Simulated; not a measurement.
CH3AlF2O, SMILES `C[O][Al]([F])[F]`. The species carries charge 0 and has multiplicity 1.

```xyz
8

C    -0.170   -1.172   -0.524
O     0.181    0.185   -0.551
Al    0.238    1.445    0.530
F     0.735    2.918    0.028
F    -0.191    1.263    2.101
H    -0.495   -1.500    0.470
H     0.687   -1.781   -0.824
H    -0.984   -1.357   -1.231
```

Question: List the harmonic frequencies (cm⁻¹, unscaled) at PBE0-D4/def2-TZVP. (An estimate is asked.)

Answer: the program gave: 79, 91, 107, 236, 285, 295, 633, 877, 941, 1185, 1193, 1245, 1489, 1496, 1502, 3021, 3089, 3098.

Question: Is this a minimum?

Answer: Yes, all 18 modes are real.

Question: Give the ideal-gas thermochemistry at 298.15 K and 1 bar (rigid rotor, harmonic oscillator; point group Cs, symmetry number 1).

Answer: Zero-point energy 124.8 kJ/mol; H(298) − E = 145.0 kJ/mol; entropy 346.2 J/(mol·K), of which translation 165.8, rotation 111.5, vibration 68.9; G(298) − E = 41.8 kJ/mol. Modes under 100 cm⁻¹ are hindered rotations or soft bends, so the harmonic entropy is rough.

Question: Rotational constants (cm⁻¹)?

Answer: 0.2155, 0.09088, 0.0647.

Wall times of runs on this molecule (8 atoms): PBE0-D4/def2-TZVP relaxation, 36 s; PBE0-D4/def2-TZVP vibrational analysis, 1.7 min. They ran on 2 threads (processor not recorded). The program was a development build.
